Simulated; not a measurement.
Results of a calculation; reference values are marked as such.
Task: Coulomb parameter of the 4f shell of the neodymium ion Nd2+ in the model configuration [Xe] 4f2.5 6s1.5, as a second difference U = [E(n + 0.5) + E(n - 0.5) - 2 E(n)] / (0.5)^2 with all orbitals relaxed. "Bare": the charge of the atom changes with n. "Screened": the 6s shell takes up the change at fixed total charge, which measures U(4f,4f) + U(6s,6s) - 2 U(4f,6s). Level of theory: scalar-relativistic Kohn-Sham, BLYP, spin-unpolarised, spherical densities, point nucleus (a radial shooting solver on a logarithmic mesh with Libxc functionals). Estimate both.

Result: U(bare) = 17.507 eV, U(screened by 6s) = 7.850 eV, against the Slater integral F0(4f,4f) = 26.762 eV with frozen orbitals.

Run times: 5 timed runs behind this took 0.19 to 0.2 s of wall time each (median 0.19 s), on one thread (processor not recorded).
